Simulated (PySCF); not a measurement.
# Two-component Hartree-Fock for Cm⁶¹⁺ (curium, charge +61)

Start: [Ar] 3d10 4s2 4p5; 4p1/2 filled at m_j = +1/2; 4p3/2 filled at m_j = -3/2, -1/2, +1/2, +3/2. Calculated with PySCF 2.14 in an even-tempered Gaussian basis (16 s from 11 bohr⁻², ratio 2.8; 14 p from 14 bohr⁻², ratio 2.8; 8 d from 25 bohr⁻², ratio 2.8; 4 f from 62 bohr⁻², ratio 3): generalised Hartree-Fock with the X2C-1e Hamiltonian and a Gaussian nucleus; one run each with spin-orbit coupling (SO) screened by Boettger's factors, then bare. This is a chosen level, not necessarily the ground level.

```json
{"spinor shell": "1s1/2", "electrons": "2", "ε, screened SO (eV)": "-132676.1", "ε, bare SO (eV)": "-132670.8", "weight of nominal j (bare SO)": "1.000", "rms radius, bare SO (bohr)": "0.0143"}
{"spinor shell": "2s1/2", "electrons": "2", "ε, screened SO (eV)": "-28351.5", "ε, bare SO (eV)": "-28349.9", "weight of nominal j (bare SO)": "1.000", "rms radius, bare SO (bohr)": "0.0579"}
{"spinor shell": "2p1/2", "electrons": "2", "ε, screened SO (eV)": "-27491.0", "ε, bare SO (eV)": "-27594.7", "weight of nominal j (bare SO)": "1.000", "rms radius, bare SO (bohr)": "0.0481"}
{"spinor shell": "2p3/2", "electrons": "4", "ε, screened SO (eV)": "-22744.7", "ε, bare SO (eV)": "-22720.6", "weight of nominal j (bare SO)": "1.000", "rms radius, bare SO (bohr)": "0.0584"}
{"spinor shell": "3s1/2", "electrons": "2", "ε, screened SO (eV)": "-9897.0", "ε, bare SO (eV)": "-9896.5", "weight of nominal j (bare SO)": "1.000", "rms radius, bare SO (bohr)": "0.147"}
{"spinor shell": "3p1/2", "electrons": "2", "ε, screened SO (eV)": "-9517.3", "ε, bare SO (eV)": "-9541.8", "weight of nominal j (bare SO)": "1.000", "rms radius, bare SO (bohr)": "0.138"}
{"spinor shell": "3p3/2", "electrons": "4", "ε, screened SO (eV)": "-8357.4", "ε, bare SO (eV)": "-8351.3", "weight of nominal j (bare SO)": "1.000", "rms radius, bare SO (bohr)": "0.157"}
{"spinor shell": "3d3/2", "electrons": "4", "ε, screened SO (eV)": "-7791.2", "ε, bare SO (eV)": "-7808.4", "weight of nominal j (bare SO)": "1.000", "rms radius, bare SO (bohr)": "0.135"}
{"spinor shell": "4s1/2", "electrons": "2", "ε, screened SO (eV)": "-4696.2", "ε, bare SO (eV)": "-4696.1", "weight of nominal j (bare SO)": "1.000", "rms radius, bare SO (bohr)": "0.306"}
{"spinor shell": "4p1/2", "electrons": "1", "ε, screened SO (eV)": "-4541.9", "ε, bare SO (eV)": "-4550.1", "weight of nominal j (bare SO)": "1.000", "rms radius, bare SO (bohr)": "0.296"}
{"spinor shell": "4p3/2", "electrons": "4", "ε, screened SO (eV)": "-4150.3", "ε, bare SO (eV)": "-4148.3", "weight of nominal j (bare SO)": "1.000", "rms radius, bare SO (bohr)": "0.321"}
```

Task: Where does 3d5/2 lie, and what is the 3d spin-orbit splitting (bare SO)?

Result: At -7549.5 eV, 258.87 eV above 3d3/2.

| quantity | screened SO | bare SO |
| --- | --- | --- |
| E (hartree) | -28191.18029 | -28196.93024 |
| M_J | 1/2 | 1/2 |
| ⟨J²⟩ | 0.750 | 0.750 |
| ⟨L²⟩ | 2.212 | 2.225 |
| ⟨S²⟩ | 0.961 | 0.974 |

Each row is a mean over spinors that exchange with the open shell spreads, by up to 10.952 eV (3p1/2).

Breit and QED terms are absent; they matter most for the inner s and p1/2 levels.

Densities and radii are taken from the X2C orbitals without a picture-change correction, which distorts them close to the nucleus.
